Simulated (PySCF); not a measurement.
An unknown is described by computed data only.

Elements present: C, H, O and Si. Monoisotopic mass: 120.0427 u.

- Polarisability: 94.3 au [CAM-B3LYP/def2-SVPD]
- 13C NMR: chemical shifts (computed TMS as zero) by class: 20.3 (1 C), 18.3 (1 C), 17.1 (1 C) ppm [GIAO B97-2/pcSseg-1]
- Valence photoelectron: vertical ionisation energy: 10.31 eV [ΔSCF CAM-B3LYP/def2-SVPD]
- NMR, other nuclei: isotropic shieldings of nuclei other than C and H, by class: 323 (1 O), 372 (1 Si), 398 (1 Si) ppm [GIAO B97-2/pcSseg-1]
- Rotational structure: rotational constants A, B, C: 9.824, 0.691, 0.664 GHz [PBE0-D3(BJ)/def2-SVP]
- Dipole: 0.70 D [CAM-B3LYP/def2-SVPD]
- UV, strongest line: among the 10 lowest singlet transitions: S8 at 8.61 eV (144 nm, f = 0.196) [TDDFT CAM-B3LYP/def2-SVPD]

The electronic properties come from PySCF, for the isolated species, density fitting. Levels stand in brackets. Geometry: PBE0-D3(BJ)/def2-SVP, one conformer, isolated molecule. NMR classes are plain means over equivalent atoms (diastereotopic ones count apart unless rotation or inversion swaps them), as if these changed places fast.

Problem. Which formula fits the mass and the elements?

Solution. C3H12OSi2 (calculated 120.0427). No other formula that holds each of these elements comes within 0.0003 u with a fitting electron parity and a possible valence count.

Problem. What is the compound? Reason from the data.

Solution. Numbering: `[CH3:1][CH2:2][CH2:3][SiH2:4][O:5][SiH3:6]`. Its formula, C3H12OSi2, gives 0 degrees of unsaturation, so no ring and no π bond. 3 carbons fall into 3 classes; from least to most shielded: methyl carbon [C1] (20.3 ppm), sp3 carbon bound to silicon [C3] (18.3 ppm), chain CH2 carbon [C2] (17.1 ppm). The other shieldings belong to: 323 ppm, siloxane oxygen [O5]; 372 ppm, oxygen-bound silicon [Si4]; 398 ppm, oxygen-bound silicon [Si6]. The first electron is taken from the HOMO, whose largest Löwdin shares are 0.26 on the sp3 carbon bound to silicon, 0.18 on an oxygen-bound silicon, 0.17 on the siloxane oxygen and 0.07 on the methyl carbon. By its constants the optimised geometry is an asymmetric top. Structure: `CCC[SiH2]O[SiH3]`. Computed isomers that give other values at the same levels: `CO[C@@H]([SiH3])C[SiH3]` (rotational constant A: 3.080 GHz; this holds for the one conformer computed); `C[Si](C)(C)O[SiH3]` (rotational constant A: 3.031 GHz; this holds for the one conformer computed); `CC[Si@H]([SiH3])OC` (rotational constant A: 2.537 GHz; this holds for the one conformer computed). The assignments are read from this structure; whether some other isomer fits the data as well wasn't checked.

Shape of the structure used: `[CH3:1][CH2:2][CH2:3][SiH2:4][O:5][SiH3:6]`: C1–C2–C3–Si4 180°, C2–C3–Si4–O5 179°, C3–Si4–O5–Si6 -173°.

Wall-clock times with 18 atoms in the input: B97-2/pcSseg-1 NMR shielding, 17 s; PBE0-D3(BJ)/def2-SVP geometry optimisation (4 runs), 86 s to 3.7 min each; TDDFT CAM-B3LYP/def2-SVPD, 4.1 min. They ran on one thread of Arm Neoverse V2 (where recorded). Each time covers all that its run computed. Some hosts were shared with other jobs.
